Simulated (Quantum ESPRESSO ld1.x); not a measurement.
The numbers below are computed, except where a source is named.
Isoelectronic series with 33 electrons, each ion in its NIST ground configuration. Level of theory: Dirac Kohn-Sham, PBE, spin-unpolarised, spherical densities, point nucleus; open shells are shared between the two j in proportion to 2j + 1 (ld1.x of Quantum ESPRESSO 7.5). Total energies (hartree) and orbital eigenvalues (eV) (* marks an orbital that is empty in some or all of the ions):

\begin{tabular}{lrrrrrr}
ion & configuration & E (hartree) & 4d3/2* & 4p3/2 & 4p1/2 & 4s1/2 \\ \hline
U59+ & [Ar] 3d10 4s2 4p3 & -25214.33 & -3578.87 & -3797.72 & -4115.30 & -4263.12 \\
Pu61+ & [Ar] 3d10 4s2 4p3 & -26557.43 & -3812.16 & -4038.49 & -4395.81 & -4550.24 \\
Cm63+ & [Ar] 3d10 4s2 4p3 & -27950.48 & -4053.11 & -4286.98 & -4688.33 & -4849.62 \\
Cf65+ & [Ar] 3d10 4s2 4p3 & -29395.86 & -4301.78 & -4543.25 & -4993.36 & -5161.78 \\
Fm67+ & [Ar] 3d10 4s2 4p3 & -30896.23 & -4558.20 & -4807.33 & -5311.45 & -5487.31 \\
No69+ & [Ar] 3d10 4s2 4p3 & -32454.61 & -4822.44 & -5079.30 & -5643.24 & -5826.87 \\
\end{tabular}

Timing: 6 timed runs behind this took 0.69 to 0.73 s of wall time each (median 0.7 s), on one thread of Intel Xeon at 2.6 GHz. The hosts were shared, so the times are rough.
